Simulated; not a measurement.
Nudged elastic band run: CH7BFN

Input:

```yaml
crystal:
  periodic: [false, false, false]
  atoms:
    - { symbol: B, position_ang: [0.130217, -0.554838, 0.208109] }
    - { symbol: "N", position_ang: [0.020352, -0.239677, 1.577383] }
    - { symbol: H, position_ang: [-0.813896, -0.45309, 2.125117] }
    - { symbol: H, position_ang: [0.771167, 0.196359, 2.109209] }
    - { symbol: C, position_ang: [1.397139, -0.230528, -0.67206] }
    - { symbol: H, position_ang: [1.763959, -1.147553, -1.179482] }
    - { symbol: H, position_ang: [1.120485, 0.478748, -1.481562] }
    - { symbol: H, position_ang: [2.239661, 0.212984, -0.105687] }
    - { symbol: F, position_ang: [-0.941015, -1.155573, -0.372552] }
    - { symbol: H, position_ang: [-0.344969, 3.106326, 0.934731] }
    - { symbol: H, position_ang: [-0.3209, 2.342243, 1.031393] }
basis:
  gaussian: { orbitals: def2-SVP }
hamiltonian:
  xc: pbe
  dispersion: d4
neb:
  order_check: false
  images: 5
  f_tol: 0.05
  max_iterations: 60
  final_atoms:
    - { symbol: B, position_ang: [0.01877704, 0.62384028, -0.01965916] }
    - { symbol: "N", position_ang: [-0.03654073, 0.28783471, 1.62766654] }
    - { symbol: H, position_ang: [-0.03834954, -0.73270418, 1.78343847] }
    - { symbol: H, position_ang: [0.76889562, 0.6892957, 2.12849491] }
    - { symbol: C, position_ang: [1.34272406, -0.09192776, -0.58844903] }
    - { symbol: H, position_ang: [1.33385487, -1.1973705, -0.44628307] }
    - { symbol: H, position_ang: [1.41855175, 0.0805373, -1.68280796] }
    - { symbol: H, position_ang: [2.28695208, 0.29836737, -0.14807611] }
    - { symbol: F, position_ang: [-1.19101358, 0.05931971, -0.47250493] }
    - { symbol: H, position_ang: [0.01795049, 1.86638908, -0.04666564] }
    - { symbol: H, position_ang: [-0.89960207, 0.67181928, 2.039445] }
  initial_path:
    images:
      - { positions_ang: [[0.130217, -0.554838, 0.208109], [0.020352, -0.239677, 1.577383], [-0.813896, -0.45309, 2.125117], [0.771167, 0.196359, 2.109209], [1.397139, -0.230528, -0.67206], [1.763959, -1.147553, -1.179482], [1.120485, 0.478748, -1.481562], [2.239661, 0.212984, -0.105687], [-0.941015, -1.155573, -0.372552], [-0.344969, 3.106326, 0.934731], [-0.3209, 2.342243, 1.031393]] }
      - { positions_ang: [[0.09068573, -0.38538445, 0.1447106], [0.01340387, -0.12558683, 1.68892803], [-0.83255296, -0.3553517, 2.23633261], [0.80148563, 0.28031531, 2.21346706], [1.39852195, -0.17230476, -0.70635636], [1.76651757, -1.1312715, -1.07339966], [1.16423813, 0.44191634, -1.58428353], [2.2084447, 0.32741124, -0.14536438], [-1.00281434, -0.8178161, -0.4629941], [-0.30701337, 2.53072923, 0.74828489], [-0.27871691, 1.96274422, 1.11527385]] }
      - { positions_ang: [[0.05115446, -0.21593089, 0.08131219], [0.00645574, -0.01149667, 1.80047306], [-0.85120993, -0.2576134, 2.34754821], [0.83180426, 0.36427163, 2.31772512], [1.39990489, -0.11408152, -0.74065272], [1.76907615, -1.11499, -0.96731732], [1.20799126, 0.40508467, -1.68700506], [2.17722839, 0.44183848, -0.18504175], [-1.06461367, -0.4800592, -0.55343621], [-0.26905774, 1.95513246, 0.56183878], [-0.23653382, 1.58324544, 1.1991547]] }
      - { positions_ang: [[0.0116232, -0.04647734, 0.01791379], [-0.00049239, 0.1025935, 1.91201809], [-0.86986689, -0.1598751, 2.45876382], [0.8621229, 0.44822794, 2.42198318], [1.40128784, -0.05585828, -0.77494908], [1.77163472, -1.0987085, -0.86123497], [1.25174439, 0.36825301, -1.78972659], [2.14601209, 0.55626572, -0.22471913], [-1.12641301, -0.1423023, -0.64387831], [-0.2311021, 1.37953569, 0.37539267], [-0.19435074, 1.20374665, 1.28303555]] }
      - { positions_ang: [[0.01400781, 0.17696187, 0.00538947], [-0.0125085, 0.16434057, 1.81723424], [-0.59269444, -0.35081813, 2.23365537], [0.83104714, 0.52858386, 2.32415376], [1.38176658, -0.06788144, -0.7127824], [1.6257081, -1.13159583, -0.72291767], [1.30734684, 0.27234777, -1.75408705], [2.19299209, 0.4702996, -0.19917146], [-1.14794653, -0.07509496, -0.58675385], [-0.14808457, 1.54182015, 0.23470656], [-0.42943451, 1.02643753, 1.53517203]] }
      - { positions_ang: [[0.01639243, 0.40040108, -0.00713484], [-0.02452461, 0.22608764, 1.72245039], [-0.31552199, -0.54176115, 2.00854692], [0.79997138, 0.60893978, 2.22632433], [1.36224532, -0.0799046, -0.65061572], [1.47978149, -1.16448317, -0.58460037], [1.3629493, 0.17644253, -1.71844751], [2.23997208, 0.38433349, -0.17362379], [-1.16948006, -0.00788762, -0.52962939], [-0.06506704, 1.70410461, 0.09402046], [-0.66451829, 0.84912841, 1.78730852]] }
      - { positions_ang: [[0.01877704, 0.62384028, -0.01965916], [-0.03654073, 0.28783471, 1.62766654], [-0.03834954, -0.73270418, 1.78343847], [0.76889562, 0.6892957, 2.12849491], [1.34272406, -0.09192776, -0.58844903], [1.33385487, -1.1973705, -0.44628307], [1.41855175, 0.0805373, -1.68280796], [2.28695208, 0.29836737, -0.14807611], [-1.19101358, 0.05931971, -0.47250493], [0.01795049, 1.86638908, -0.04666564], [-0.89960207, 0.67181928, 2.039445]] }
```

Run as:

```bash
$ dft run input.yaml --threads 2 --pin off --max-ram 3072MiB --backend cpu --events-out ev --progress --plain --runs-dir out
```

Output, in part (warnings, iteration lines, the closing report on the highest movable image, with atoms numbered from 0):

```
NEB end point (image 0): max|allowed force component| = 1.371e-2 eV/Å (the criterion of neb.relax_end_points is 1.000e-2)
NEB end point (image 6): max|allowed force component| = 2.049e-2 eV/Å (the criterion of neb.relax_end_points is 1.000e-2)
NEB iter   1: max|band force component| = 9.387e0 eV/Å  barrier→ = 3.4620 eV  barrier← = 3.1798 eV  Δτ_max = 0.2000 Å  (188 SCF iters)
NEB iter   2: max|band force component| = 2.981e0 eV/Å  barrier→ = 2.6509 eV  barrier← = 2.3687 eV  Δτ_max = 0.2000 Å  (166 SCF iters)
NEB iter   3: max|band force component| = 8.551e0 eV/Å  barrier→ = 2.0634 eV  barrier← = 1.7812 eV  Δτ_max = 0.1011 Å  (159 SCF iters)
NEB iter   4: max|band force component| = 1.112e0 eV/Å  barrier→ = 1.8279 eV  barrier← = 1.5457 eV  Δτ_max = 0.1975 Å  (140 SCF iters)
NEB iter   5: max|band force component| = 5.799e-1 eV/Å  barrier→ = 1.6544 eV  barrier← = 1.3722 eV  CI = image 3  Δτ_max = 0.1513 Å  (139 SCF iters)
NEB iter   6: max|band force component| = 4.104e-1 eV/Å  barrier→ = 1.6299 eV  barrier← = 1.3477 eV  CI = image 3  Δτ_max = 0.0755 Å  (138 SCF iters)
NEB iter   7: max|band force component| = 2.132e-1 eV/Å  barrier→ = 1.6007 eV  barrier← = 1.3185 eV  CI = image 3  Δτ_max = 0.1591 Å  (142 SCF iters)
NEB iter   8: max|band force component| = 2.497e-1 eV/Å  barrier→ = 1.5942 eV  barrier← = 1.3120 eV  CI = image 3  Δτ_max = 0.0417 Å  (134 SCF iters)
NEB iter   9: max|band force component| = 2.051e-1 eV/Å  barrier→ = 1.5876 eV  barrier← = 1.3054 eV  CI = image 3  Δτ_max = 0.0759 Å  (142 SCF iters)
NEB iter  10: max|band force component| = 9.829e-2 eV/Å  barrier→ = 1.5855 eV  barrier← = 1.3032 eV  CI = image 3  Δτ_max = 0.0808 Å  (143 SCF iters)
NEB iter  11: max|band force component| = 1.217e-1 eV/Å  barrier→ = 1.5839 eV  barrier← = 1.3017 eV  CI = image 3  Δτ_max = 0.0404 Å  (139 SCF iters)
NEB iter  12: max|band force component| = 7.639e-2 eV/Å  barrier→ = 1.5832 eV  barrier← = 1.3010 eV  CI = image 3  Δτ_max = 0.0404 Å  (145 SCF iters)
NEB iter  13: max|band force component| = 1.527e-2 eV/Å  barrier→ = 1.5831 eV  barrier← = 1.3009 eV  CI = image 3  Δτ_max = 0.0000 Å  (268 SCF iters)
Total energy: -6023.51814217 eV, -221.3602088376 hartree
Atom 0 at    -0.024016     0.212345     0.162060 Å, force    -0.003902     0.001922    -0.006441 eV/Å
Atom 1 at     0.062733     0.164573     1.737662 Å, force     0.006607    -0.002594    -0.012515 eV/Å
Atom 2 at    -0.786021    -0.167023     2.206102 Å, force     0.002295    -0.001168     0.005521 eV/Å
Atom 3 at     0.914629    -0.205622     2.169109 Å, force    -0.003736    -0.003163     0.009193 eV/Å
Atom 4 at     1.357998     0.039978    -0.601636 Å, force    -0.003110     0.004518     0.000782 eV/Å
Atom 5 at     1.684648    -1.021245    -0.531600 Å, force     0.000471    -0.002053    -0.000100 eV/Å
Atom 6 at     1.259254     0.282732    -1.678882 Å, force     0.000559    -0.000732     0.002238 eV/Å
Atom 7 at     2.172070     0.669490    -0.186965 Å, force    -0.001199    -0.001602     0.000258 eV/Å
Atom 8 at    -1.150985    -0.402747    -0.332323 Å, force     0.004393     0.001101     0.002961 eV/Å
Atom 9 at    -0.323810     1.637611     0.126764 Å, force     0.000545    -0.001710     0.002683 eV/Å
Atom 10 at    -0.144299     1.345309     1.104308 Å, force    -0.002923     0.005482    -0.004581 eV/Å
Dipole moment:     0.218234     0.009435     0.528804 e Å
```

It converged. Beside the main top the profile has a ripple of under 15 meV (maxima at images 3, 5), which may be a very shallow well or noise. Neighbouring images differ by up to 1.3 eV, so the band resolves the path poorly. A vibrational analysis at the climbing image gives one clearly imaginary mode, 1219i cm⁻¹: a first-order saddle point. The orbitals stay closed-shell, which can raise the energy where a bond breaks towards radicals; this wasn't checked here.

Final band (atoms are numbered from 1 in the order of the input):

```csv
image,path coordinate (Å),energy (eV),H10–H11 (Å),B1–H10 (Å),N2–H11 (Å)
0,0.00,0.00,0.77,3.76,2.66
1,0.97,0.03,0.77,3.18,2.59
2,1.93,0.26,0.77,2.34,2.22
3,2.90,1.58,1.04,1.46,1.36
4,4.06,0.32,2.32,1.24,1.03
5,5.23,0.34,2.42,1.24,1.03
6,6.39,0.28,2.57,1.24,1.03
```

Time of the run: 100 s on 2 threads of Arm Neoverse V1, with other jobs on the host, peak memory 0.12 GiB.
